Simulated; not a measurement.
Reactions of CH₃F₂Ga, SMILES `F[CH2][GaH][F]`.

Calculated with an electronic-structure code (gas phase, PBE0-D4/def2-TZVP geometries, no zero-point term in ΔE). CCSD(T)/CBS is the MP2 limit (def2-TZVPP, def2-QZVPP) plus CCSD(T) − MP2 in def2-TZVPP, frozen cores. This one scheme is used for every species. DFT in def2-TZVPP. B3LYP here is the variant with VWN-RPA as its local correlation; programs differ in this. Open shells (•) are unrestricted, without spin–orbit coupling. For Ga, Se outer-core shells are correlated without core-valence functions, which leaves a few kJ/mol of doubt a bond. Scalar relativity is left out up to krypton. One conformer a species, not always the lowest.

```csv
reaction,B3LYP-D4 (eV),PBE0-D4 (eV),ωB97X-V (eV),CCSD(T)/CBS(def2) (eV)
`F[CH2][GaH][F]` + H₂ → `[CH3][GaH][F]` + H–F,-1.33,-1.43,-1.35,-1.51
`F[CH2][GaH][F]` + `[SiH3]Cl` → `F[CH2][GaH][SiH2]Cl` + H–F,0.92,0.78,0.99,0.86
`F[CH2][GaH][F]` + NH₃ → `[NH2][GaH][CH2]F` + H–F,0.59,0.52,0.59,0.44
`F[CH2][GaH][F]` + H₂Se → `[F][GaH][SeH]` + `CF`,-1.38,-1.41,-1.35,-1.40
`F[CH2][GaH][F]` + CH₃NH₂ → `C[NH][GaH][CH2]F` + H–F,0.52,0.48,0.56,0.39
`F[CH2][GaH][F]` → `[CH2]F`• + `[F][GaH]`•,2.90,2.98,3.16,3.26
`F[CH2][GaH][F]` + `CCN` → `CCNCF` + `[F][GaH2]`,-0.07,-0.08,-0.12,-0.03
`F[CH2][GaH][F]` + CH₄ → `[CH3][GaH][CH2]F` + H–F,1.28,1.16,1.26,1.12
`F[CH2][GaH][F]` + H₂ → `[F][GaH2]` + `CF`,-0.46,-0.47,-0.49,-0.44
```

Largest T1 diagnostic: 0.017, for `[F][GaH]`•.

Wall times of runs on species here (2 to 13 atoms): PBE0-D4/def2-TZVPP single point (20 runs), 0.05 to 4.1 s each; PBE0-D4/def2-TZVP vibrational analysis (18 runs), 0.15 s to 5.5 min each. They ran on 2 to 4 threads of various AMD EPYC, Arm Neoverse and Intel Xeon processors (where recorded). Some hosts were shared, so the times are rough. The program was a development build.
